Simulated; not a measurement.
`BB(C)C` + `O=CO` → `CB(C)OC=O` + BH₃ at 700 K and 1 bar (cleavage of the B–B bond).

Calculated with an electronic-structure code (gas phase, PBE0-D4/def2-TZVP geometries, no zero-point term in ΔE). CCSD(T)/CBS is the MP2 limit (def2-TZVPP, def2-QZVPP) plus CCSD(T) − MP2 in def2-TZVPP, frozen cores. This one scheme is used for every species. Each species was taken in one conformer, which may not be the lowest.

```csv
species,CCSD(T)/CBS energy (Eh),H − E (kJ/mol),S (J/(mol·K))
`BB(C)C`,-130.47941,331.3,440.2
`O=CO`,-189.60296,123.9,296.8
`CB(C)OC=O`,-293.57625,354.5,494.2
BH₃,-26.55200,96.5,225.0
```

H − E and S are ideal-gas, rigid-rotor, harmonic terms from PBE0-D4/def2-TZVP, for one conformer and one mirror image of each species. 1 Eh = 2625.50 kJ/mol, R = 8.31446 J/(mol·K).

Problem. By hand: ΔE, ΔH, ΔS and ΔG.

Solution. ΔE = (-293.57625) + (-26.55200) − (-130.47941) − (-189.60296) = -0.04588 Eh = -120.5 kJ/mol. Δ(H − E) = 354.5 + 96.5 − 331.3 − 123.9 = -4.2, so ΔH = -124.7 kJ/mol. ΔS = 494.2 + 225.0 − 440.2 − 296.8 = -17.8 J/(mol·K). ΔG = -124.7 − 700 × (-17.8)/1000 = -112.2 kJ/mol.

Problem. By hand: the equilibrium constant, and the temperature at which ΔG would vanish if ΔH and ΔS stayed fixed.

Solution. log₁₀ K = −ΔG/(RT ln 10) = 8.4. ΔG = 0 at ΔH/ΔS = 7006 K, far beyond where these terms or the molecules hold.

ΔH outweighs TΔS. A doubt of 5 kJ/mol in ΔE shifts log₁₀ K by 0.4 here. Other conformers and mirror images would add mixing entropy, several J/(mol·K) or more a flexible species. These are equilibria of isolated gas molecules and say nothing of rates. Largest T1 diagnostic: 0.016 (customary marks: 0.02 for closed shells, 0.045 for open ones).

Wall times of runs on species here (4 to 13 atoms): PBE0-D4/def2-TZVPP single point (4 runs), 0.45 to 3.6 s each on 2 to 4 threads; MP2/def2-QZVPP single point (2 runs), 22 to 34 s each on 2 to 4 threads; PBE0-D4/def2-TZVP vibrational analysis (4 runs), 3.5 s to 3.7 min each on 2 to 4 threads; CCSD(T)/def2-QZVPP single point (2 runs), 4.6 s to 8 min each on 2 threads. They ran on various AMD EPYC and Arm Neoverse processors (where recorded). Some hosts were shared, and the program was a development build.
